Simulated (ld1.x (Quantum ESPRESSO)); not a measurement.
# PBE PAW dataset for platinum (Pt), scalar-relativistic all-electron reference.

ld1.x (Quantum ESPRESSO) 7.5 input, shortened:

```
&input
   title='Pt', zed=78., rel=1, dft='PBE', iswitch=3,
   config='[Xe] 4f14 5d9 6s1 6p0'
 /
 &inputp
   pseudotype=3, lpaw=.true., tm=.true., lloc=-1, rcloc=2.90,
   nlcc=.false.,
   which_augfun='BESSEL', rmatch_augfun=1.35
 /
6
6S  1  0   1.00   0.00  2.50  2.75  0.0
6S  1  0   0.00   4.50  2.50  2.75  0.0
6P  2  1   0.00   0.00  2.95  3.15  0.0
6P  2  1   0.00   2.25  2.95  3.15  0.0
5D  3  2   9.00   0.00  1.55  1.65  0.0
5D  3  2   0.00   1.70  1.55  1.65  0.0
 &test
   configts(1)='5d9 6s1 6p0'
 /
```

All-electron outer shells of the reference configuration (PBE, scalar-relativistic, ld1.x):

```json
{"shell": "4f", "level (eV)": "-70.08", "outermost node (bohr)": "–", "outermost maximum (bohr)": "0.38"}
{"shell": "5p", "level (eV)": "-56.02", "outermost node (bohr)": "0.53", "outermost maximum (bohr)": "0.98"}
{"shell": "5d", "level (eV)": "-6.14", "outermost node (bohr)": "0.57", "outermost maximum (bohr)": "1.26"}
{"shell": "6s", "level (eV)": "-5.66", "outermost node (bohr)": "1.14", "outermost maximum (bohr)": "2.38"}
{"shell": "6p", "level (eV)": "-0.84", "outermost node (bohr)": "1.36", "outermost maximum (bohr)": "3.69"}
```

(1) Is a potential produced?

Results:

(1) No. ld1.x (Quantum ESPRESSO) 7.5 stopped with "new_paw_hamiltonian: negative rho": the spherical valence density built from the smooth waves and the augmentation charge turned negative at some radius.

Time and hardware: the calculation behind this lasted 0.24 s of wall time on one thread (processor not recorded).
